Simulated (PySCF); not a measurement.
**What settings do to a single point of [Dy(COT)2]−**

The sound run of [Dy(COT)2]− (singlet in the valence; each metal's 4f electrons, 9 of them, lie in its core potential, out of spins and levels) uses PySCF 2.14.0, RKS BP86, Dy lcecp-1-SVP with ECP55, C def2-SVP, H def2-SVP; non-relativistic Hamiltonian with scalar-relativistic core potentials where named; density fitting; no spin-orbit coupling, grid (50, 194), threshold 1e-8 Eh and 55 cycles, at the relaxed geometry:

```xyz
33

Dy    0.0000    0.0000    0.0000
C     1.7980    0.4835    1.9631
C     0.9295    1.6133    1.9631
C    -0.4835    1.7980    1.9631
C    -1.6133    0.9295    1.9631
C    -1.7980   -0.4835    1.9631
C    -0.9295   -1.6133    1.9631
C     0.4835   -1.7980    1.9631
C     1.6133   -0.9295    1.9631
H     2.8594    0.7688    1.8603
H     1.4782    2.5655    1.8603
H    -0.7688    2.8594    1.8603
H    -2.5655    1.4782    1.8603
H    -2.8594   -0.7688    1.8603
H    -1.4782   -2.5655    1.8603
H     0.7688   -2.8594    1.8603
H     2.5655   -1.4782    1.8603
C     1.7980   -0.4835   -1.9631
C     0.9295   -1.6133   -1.9631
C    -0.4835   -1.7980   -1.9631
C    -1.6133   -0.9295   -1.9631
C    -1.7980    0.4835   -1.9631
C    -0.9295    1.6133   -1.9631
C     0.4835    1.7980   -1.9631
C     1.6133    0.9295   -1.9631
H     2.8594   -0.7688   -1.8603
H     1.4782   -2.5655   -1.8603
H    -0.7688   -2.8594   -1.8603
H    -2.5655   -1.4782   -1.8603
H    -2.8594    0.7688   -1.8603
H    -1.4782    2.5655   -1.8603
H     0.7688    2.8594   -1.8603
H     2.5655    1.4782   -1.8603
```

There Dy1 has a Mulliken charge of 0.22 e and the dipole about the centre of mass is 0.00 D. Each run below changes one thing and starts from free metal ions and neutral atoms unless it says otherwise; with 55 cycles, smearing, a level shift and second-order steps follow where DIIS fails, and their cycles count. Energy shifts count from the sound run. On f atoms grids over 110 angular points are at least (60, 302).

```json
{"change": "H11 put 0.8 Å from Dy1, limit 93 cycles", "outcome": "converged", "cycles": "14", "energy shift (eV)": "35.48", "largest force component (eV/Å)": "93.34", "charge on Dy1 (e)": "0.46", "dipole about the centre of mass (D)": "3.20"}
{"change": "charge changed by +5, spin kept, limit 74 cycles", "outcome": "refused", "cycles": "–", "energy shift (eV)": "–", "largest force component (eV/Å)": "–", "charge on Dy1 (e)": "–", "dipole about the centre of mass (D)": "–"}
{"change": "all coordinates × 0.94", "outcome": "converged", "cycles": "8", "energy shift (eV)": "4.87", "largest force component (eV/Å)": "2.59", "charge on Dy1 (e)": "-0.17", "dipole about the centre of mass (D)": "0.00"}
{"change": "start from a density of up to 30 smeared cycles (not counted)", "outcome": "converged", "cycles": "7", "energy shift (eV)": "0.0000", "largest force component (eV/Å)": "0.01", "charge on Dy1 (e)": "0.22", "dipole about the centre of mass (D)": "0.00"}
```

(1) How does the run with this change end: grid (99, 590)?

Unsound on purpose, so not properties of the compound: H11 put 0.8 Å from Dy1, limit 93 cycles.

Forces carry noise of the integration grid, about 0.01 to 0.03 eV/Å.

No frequency check is given that shows the relaxed geometry to be a minimum. An lcecp potential fixes the number of 4f electrons, so in runs with it no electron can move into or out of that shell.

Answers

(1) outcome converged, cycles 9, energy shift (eV) -0.0100, largest force component (eV/Å) 0.00, charge on Dy1 (e) 0.22, dipole about the centre of mass (D) 0.00.

Time and hardware: 6 of the runs behind this (PySCF; inputs of 33 atoms) took 36 s to 4.5 min of wall time each (median 45 s), on 8 threads of Arm Neoverse V1. The hosts were shared with other jobs, which can slow a run.
